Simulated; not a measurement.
Reactions of CH5BOS2, SMILES `COB(S)S`.

Isolated molecules relaxed with PBE0-D4/def2-TZVP; ΔE leaves out vibrations. CCSD(T)/CBS adds triple-zeta CCSD(T) − MP2 to the extrapolated MP2 energy (def2 sets, frozen cores). Small cases extrapolate CCSD(T) itself. One conformer a species, not always the lowest.

```tsv
reaction	CCSD/CBS(def2) (kJ/mol)	CCSD(T)/CBS(def2) (kJ/mol)
`COB(S)S` + HCl → `COB(S)Cl` + H₂S	-24	-22
`COB(S)S` + `CN[Si](O)(F)Cl` → `CN[Si](F)(Cl)OC` + `OB(S)S`	6	7
`COB(S)S` + `O[SiH3]` → `COB(S)O[SiH3]` + H₂S	-64	-60
`COB(S)S` + H–F → `FB(S)S` + CH₃OH	1	4
`COB(S)S` + `OC1(F)C=C1` → `COC1(F)C=C1` + `OB(S)S`	-4	-4
`COB(S)S` + H₂S → `SB(S)S` + CH₃OH	61	59
```

Largest T1 diagnostic: 0.013, for `SB(S)S`.

Extrapolated directly: `COB(S)S` + HCl → `COB(S)Cl` + H₂S.

Wall times of runs on species here: PBE0-D4/def2-TZVP vibrational analysis (8 runs), 1.2 s to 1.7 min each. They ran on 2 threads of Arm Neoverse V2 (where recorded). Some shared hosts; development build.
